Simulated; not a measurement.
Species: Nd3+. Configuration: [Xe] 4f2.75 5d0.25 (fractional occupations, a model configuration). Method: Dirac Kohn-Sham, PBE, spin-unpolarised, spherical densities, point nucleus; open shells are shared between the two j in proportion to 2j + 1; computed with a radial shooting solver on a logarithmic mesh with Libxc functionals.

Unscreened Slater integrals over Kohn-Sham orbitals (hartree). Large and small components are both included. Empty in this configuration: 6s1/2.

F0(5d5/2,5d5/2): 0.39893
F2(5d5/2,5d5/2): 0.21156
F4(5d5/2,5d5/2): 0.14130
F0(5d5/2,5d3/2): 0.40164
F2(5d5/2,5d3/2): 0.21291
G2(5d5/2,5d3/2): 0.21283
G4(5d5/2,5d3/2): 0.14214
F0(5d5/2,4f7/2): 0.49944
F2(5d5/2,4f7/2): 0.14104
F4(5d5/2,4f7/2): 0.072148
G1(5d5/2,4f7/2): 0.071934
G3(5d5/2,4f7/2): 0.057993
G5(5d5/2,4f7/2): 0.044174
F0(5d5/2,4f5/2): 0.50006
F2(5d5/2,4f5/2): 0.13996
F4(5d5/2,4f5/2): 0.071323
G1(5d5/2,4f5/2): 0.070288
G3(5d5/2,4f5/2): 0.056946
G5(5d5/2,4f5/2): 0.043436
F0(5d5/2,6s1/2): 0.31285
G2(5d5/2,6s1/2): 0.085013
F0(5d3/2,5d3/2): 0.40441
F2(5d3/2,5d3/2): 0.21437
F0(5d3/2,4f7/2): 0.50549
F2(5d3/2,4f7/2): 0.14467
G3(5d3/2,4f7/2): 0.060259
G5(5d3/2,4f7/2): 0.045806
F0(5d3/2,4f5/2): 0.50613
F2(5d3/2,4f5/2): 0.14358
G1(5d3/2,4f5/2): 0.073641
G3(5d3/2,4f5/2): 0.059237
F0(5d3/2,6s1/2): 0.31390
G2(5d3/2,6s1/2): 0.082338
F0(4f7/2,4f7/2): 0.96598
F2(4f7/2,4f7/2): 0.45451
F4(4f7/2,4f7/2): 0.28416
F6(4f7/2,4f7/2): 0.20414
F0(4f7/2,4f5/2): 0.97042
F2(4f7/2,4f5/2): 0.45670
F4(4f7/2,4f5/2): 0.28556
G2(4f7/2,4f5/2): 0.45593
G4(4f7/2,4f5/2): 0.28510
G6(4f7/2,4f5/2): 0.20483
F0(4f7/2,6s1/2): 0.35431
G3(4f7/2,6s1/2): 0.017919
F0(4f5/2,4f5/2): 0.97492
F2(4f5/2,4f5/2): 0.45895
F4(4f5/2,4f5/2): 0.28699
F0(4f5/2,6s1/2): 0.35459
G3(4f5/2,6s1/2): 0.017699
F0(6s1/2,6s1/2): 0.27491

Cost: the calculation behind this took 0.18 s of wall time on one thread of Arm Neoverse V2. The host was shared with other jobs.
